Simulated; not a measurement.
HBF, SMILES `[BH-]F` (charge -1, multiplicity 3).

Cartesian coordinates (Å):
```xyz
3

B     -0.0873     0.4228     0.0000
F      1.1790    -0.1614     0.0000
H     -1.0917    -0.2615     0.0000
```
Charge -1, spin multiplicity 3.

Give the CASSCF energy, the corrected energy and the weight of the reference for frozen-core fic-MRCISD+Q@CASSCF(2e,2o)/aug-cc-pVTZ // PBE0-D3(BJ)/def2-TZVPD.


```yaml
CASSCF energy: -124.6987 Ha
corrected_energy: -125.0653 Ha
weight_of_the_reference: 0.924
```
